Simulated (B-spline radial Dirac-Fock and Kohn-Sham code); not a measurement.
**Magnetic form factor of the 5d shell of Rf³⁵⁺**

System: the Rf³⁵⁺ ion in the configuration [Xe] 4f14 5d1 (predicted ground configuration).

Input of the calculation (task.json; shells as n, l, electrons):

```json
{"items": [{
  "Z": 104,
  "q": 35,
  "cfg": [[1, 0, 2], [2, 0, 2], [2, 1, 6], [3, 0, 2], [3, 1, 6], [3, 2, 10], [4, 0, 2], [4, 1, 6], [4, 2, 10], [4, 3, 14], [5, 0, 2], [5, 1, 6], [5, 2, 1]],
  "A": 267,
  "rrms": 5.9532,
  "do": ["scatter"],
  "s": [0.0, 0.05, 0.1, 0.15, 0.2, 0.25, 0.3, 0.35, 0.4, 0.45, 0.5, 0.6, 0.7, 0.8, 0.9, 1.0, 1.1, 1.2, 1.4, 1.6, 1.8, 2.0, 2.5, 3.0, 3.5, 4.0, 5.0, 6.0],
  "pz": [0, 0.1, 0.2, 0.3, 0.4, 0.5, 0.6, 0.8, 1.0, 1.2, 1.4, 1.6, 1.8, 2.0, 2.5, 3.0, 4.0, 5.0, 7.0, 10.0, 15.0, 20.0, 30.0, 40.0, 60.0, 100.0],
  "hv_scatter": [1000, 8047.8, 10000, 17479.3, 20000, 30000, 50000, 500000]
}]}
```

Run with: `python xray_run.py task.json out`

These are calculated numbers from a radial finite-basis atomic code; the model is Dirac-Fock densities. ⟨j_K⟩ is the integral of the 5d radial density with the spherical Bessel function j_K(4πsr), s = sin θ/λ.

```csv
s (Å⁻¹),⟨j0⟩,⟨j2⟩,⟨j4⟩
0,1.0000,0.0000,0.0000
0.05,0.9928,0.0029,0.0000
0.1,0.9716,0.0113,0.0000
0.15,0.9370,0.0249,0.0002
0.2,0.8903,0.0430,0.0007
0.25,0.8331,0.0646,0.0016
0.3,0.7672,0.0888,0.0031
0.35,0.6949,0.1143,0.0055
0.4,0.6183,0.1401,0.0090
0.45,0.5398,0.1648,0.0136
0.5,0.4614,0.1875,0.0194
0.6,0.3130,0.2232,0.0347
0.7,0.1859,0.2421,0.0541
0.8,0.0880,0.2423,0.0758
0.9,0.0217,0.2255,0.0972
1,-0.0151,0.1955,0.1157
1.1,-0.0278,0.1574,0.1290
1.2,-0.0229,0.1167,0.1358
1.4,0.0117,0.0451,0.1285
1.6,0.0460,0.0022,0.0998
```

Radial moments of the shell: ⟨r²⟩ = 0.3902, ⟨r⁴⟩ = 0.2100, ⟨r⁶⟩ = 0.1417 in powers of bohr.
